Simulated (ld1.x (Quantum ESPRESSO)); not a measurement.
Cutoff test, At (Z = 85), TM

At, norm-conserving Troullier–Martins (Kleinman–Bylander form), made with ld1.x (Quantum ESPRESSO) 7.5 (PBE, scalar-relativistic). Core [Xe] 4f14, reference 5d10 6s2 6p5. Waves: 6p (bound): rc 2.10 bohr; 5d (bound): rc 1.25 bohr; 6s (bound): rc 1.35 bohr. Local part: the s channel. Core correction: none.

The pseudo-atom Hamiltonian at the reference potential is diagonalised in spherical Bessel functions j_l(qr) that vanish at 20 bohr, with q² up to the cutoff. All-electron valence levels (Ry): 6p -0.4900, 5d -2.9123, 6s -1.4240.

Question: How do the lowest levels (Ry) of each channel move with the cutoff, and are there ghosts?

Answer:

| cutoff (Ry) | p #1 | p #2 | d #1 | s #1 | s #2 | f #1 | Σ f·Δε (mRy) |
| --- | --- | --- | --- | --- | --- | --- | --- |
| 8 | -0.4596 | 0.0270 | -0.3090 | -1.1726 | -0.0326 | 0.1138 | 26688.1 |
| 15 | -0.4885 | 0.0254 | -0.9874 | -1.2281 | -0.0363 | 0.1138 | 19648.9 |
| 21 | -0.4890 | 0.0254 | -1.7594 | -1.2589 | -0.0383 | 0.1138 | 11864.5 |
| 30 | -0.4898 | 0.0253 | -2.4602 | -1.3427 | -0.0450 | 0.1138 | 4684.7 |
| 45 | -0.4900 | 0.0253 | -2.8799 | -1.4144 | -0.0558 | 0.1138 | 343.4 |
| 60 | -0.4900 | 0.0253 | -2.9098 | -1.4164 | -0.0578 | 0.1138 | 39.9 |
| 80 | -0.4900 | 0.0253 | -2.9104 | -1.4179 | -0.0580 | 0.1138 | 30.9 |
| 100 | -0.4900 | 0.0253 | -2.9119 | -1.4191 | -0.0582 | 0.1138 | 14.0 |
| 140 | -0.4900 | 0.0253 | -2.9123 | -1.4223 | -0.0585 | 0.1138 | 3.6 |
| 200 | -0.4900 | 0.0253 | -2.9123 | -1.4237 | -0.0586 | 0.1138 | 0.5 |
| 260 | -0.4900 | 0.0253 | -2.9123 | -1.4238 | -0.0587 | 0.1138 | 0.2 |
| 400 | -0.4900 | 0.0253 | -2.9123 | -1.4239 | -0.0587 | 0.1138 | 0.0 |

Result: no extra level below or beside the all-electron valence levels (p, d, s, f tested); 10 mRy is reached at 110 Ry and 1 mRy at 200 Ry.

Cost: the calculation behind this needed 2.6 s of wall time on one thread (processor not recorded).
